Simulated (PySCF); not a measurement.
Someone meant to run M062X/STO-3G run with PySCF on C$_{5}$H$_{15}$Si$_{2}$, charge +1, singlet, at a GFN2-xTB geometry (a state made from the parent by changing its charge).

Here is a job for PySCF.
```python
from pyscf import gto, scf, dft

mol = gto.M(
    atom='''
C     2.29017309   -0.98254396    1.32807944
Si    1.25801722   -0.03586365    0.05134979
C     2.44970091    0.82414531   -1.14529081
Si   -1.14259816    0.03837005   -0.04437239
C    -1.64258543   -1.41169663   -1.17386128
C    -1.73843019   -0.17354738    1.75204689
C    -1.58001803    1.74266846   -0.77288564
H     1.68831250   -1.36034564    2.15202498
H     2.78441270   -1.83924095    0.87137279
H     3.07216677   -0.35505329    1.75469833
H     3.20960728    0.13671763   -1.51606059
H     1.94007805    1.24594787   -2.00915148
H     2.97443291    1.64126190   -0.65159526
H    -1.32015117   -2.37087335   -0.77794031
H    -2.72397510   -1.45607244   -1.27346288
H    -1.23479173   -1.31202166   -2.17608901
H    -1.36218512    0.60892166    2.40549671
H    -1.44105710   -1.13017786    2.17260243
H    -2.82346017   -0.13109698    1.79707372
H    -1.18240065    1.87544324   -1.77519341
H    -2.65851351    1.85788846   -0.84169034
H    -1.21138465    2.55945725   -0.15830076
''',
    basis='sto-3g',
    charge=1,
    verbose=4,
)

mf = dft.RKS(mol)
mf.xc = 'm062x'
mf.grids.level = 0
mf.kernel()
```

Output, abridged:

```
PySCF version 2.14.0

[INPUT] verbose = 4
[INPUT] num. atoms = 22
[INPUT] num. electrons = 72
[INPUT] charge = 1
[INPUT] spin (= nelec alpha-beta = 2S) = 0
[INPUT] symmetry False subgroup None
[INPUT] Mole.unit = angstrom
[INPUT] Symbol           X                Y                Z      unit          X                Y                Z       unit  Magmom
[...]
nuclear repulsion = 445.960648019443
number of shells = 40
number of NR pGTOs = 174
number of NR cGTOs = 58
basis = sto-3g
ecp = {}

******** <class 'pyscf.dft.rks.RKS'> ********
method = RKS
initial guess = minao
damping factor = 0
level_shift factor = 0
DIIS = <class 'pyscf.scf.diis.CDIIS'>
diis_start_cycle = 1
diis_space = 8
diis_damp = 0
SCF conv_tol = 1e-09
SCF conv_tol_grad = None
SCF max_cycles = 50
direct_scf = True
direct_scf_tol = 1e-13
XC library pyscf.dft.libxc version 7.1.2
    S. Lehtola, C. Steigemann, M. J. T. Oliveira, and M. A. L. Marques,  SoftwareX 7, 1–5 (2018)
XC functionals = m062x
    Y. Zhao and D. G. Truhlar,  Theor. Chem. Acc. 120, 215 (2008)
    Y. Zhao and D. G. Truhlar,  Theor. Chem. Acc. 120, 215 (2008)
radial grids:
    Treutler-Ahlrichs [JCP 102, 346 (1995); DOI:10.1063/1.469408] (M4) radial grids

becke partition: Becke, JCP 88, 2547 (1988); DOI:10.1063/1.454033
pruning grids: <function nwchem_prune>
grids dens level: 0
symmetrized grids: False
atomic radii adjust function: <function treutler_atomic_radii_adjust>
small_rho_cutoff = 0
Set gradient conv threshold to 3.16228e-05
Initial guess from minao.
tot grids = 17984
init E= -769.507073566358
[...]
cycle= 1 E= -769.382208409334  delta_E= 0.125  |g|= 0.356  |ddm|=  5.2
[...]
cycle= 2 E= -769.420470443818  delta_E= -0.0383  |g|= 0.197  |ddm|= 0.946
[...]
cycle= 3 E= -769.434432273904  delta_E= -0.014  |g|= 0.0184  |ddm|= 0.316
[...]
cycle= 4 E= -769.434614598436  delta_E= -0.000182  |g|= 0.00414  |ddm|= 0.0482
[...]
cycle= 5 E= -769.43462158578  delta_E= -6.99e-06  |g|= 0.000703  |ddm|= 0.00792
[...]
cycle= 6 E= -769.434621890731  delta_E= -3.05e-07  |g|= 0.000181  |ddm|= 0.00172
[...]
cycle= 7 E= -769.43462190938  delta_E= -1.86e-08  |g|= 3.36e-05  |ddm|= 0.000392
[...]
cycle= 8 E= -769.434621910074  delta_E= -6.94e-10  |g|= 7.1e-06  |ddm|= 8.46e-05
[...]
Extra cycle  E= -769.434621910106  delta_E= -3.14e-11  |g|= 3.08e-06  |ddm|= 1.88e-05
converged SCF energy = -769.434621910106
```

Q: Why isn't this the intended calculation, and what should change?

A: grids.level = 0 is too coarse. The run ends without an error, but with the wrong result: -769.43462 Eh against -769.36956 Eh for the correct input (-40.83 kcal/mol). Signs: electrons on the grid 72.009 in place of 72.000. Mend: leave the default.
```diff
 mf.xc = 'm062x'
-mf.grids.level = 0
 mf.kernel()
```
